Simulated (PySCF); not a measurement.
Isomers of C8H9NS, one GFN2-xTB conformer each. Single-point energies are computed at PBE0/pcSseg-1 (PySCF, gas phase, no added dispersion term), electronic only.

**Question.** Rank them by PBE0/pcSseg-1 energy, lowest first (kJ/mol).
A. `[CH3:1][CH2:2][c:3]1[cH:4][s:5][c:6]2[cH:7][cH:8][nH:9][c:10]12` with C1–C2–C3–C4 103°
B. `[CH3:1][CH2:2][CH2:3][c:4]1[cH:5][cH:6][c:7]([C:8]#[N:9])[s:10]1` with C1–C2–C3–C4 -63°, C2–C3–C4–C5 115°
C. `[CH3:1][C:2](=[S:3])[CH2:4][c:5]1[cH:6][cH:7][cH:8][cH:9][n:10]1` with C1–C2–C4–C5 -80°, C2–C4–C5–C6 -99°

**Answer.** A (0.0), C (24.2), B (36.1).

As drawn, the lowest has an N–H bond, which the highest lacks; the highest has a C≡N group, which the lowest lacks. GFN2-xTB itself gives, in the same order: 0.0, 66.1, 115.6. Both levels put the same isomer lowest; measured from each level's own lowest isomer, the values differ by up to 79.5 kJ/mol (CCCc1ccc(C#N)s1: 115.6 against 36.1).

**Question.** Which frontier levels, dipoles and rotational constants go with these structures?

**Answer.** 
```tsv
SMILES	HOMO (eV, PBE0/pcSseg-1)	LUMO (eV)	dipole (D)	A, B, C (MHz)
CCc1csc2cc[nH]c12	-5.73	-0.02	2.89	1648, 1147, 715.3
CC(=S)Cc1ccccn1	-6.20	-1.93	2.87	2339, 738.5, 637.1
CCCc1ccc(C#N)s1	-7.16	-1.68	5.56	2751, 646.0, 606.4
```

Cost: 3 timed runs behind this (PBE0/pcSseg-1 NMR shielding; inputs of 19 atoms) took 48 s to 2.3 min of wall time each, on one thread of Intel Xeon at 2.5 GHz (where recorded). Some hosts were shared, so the times are rough.
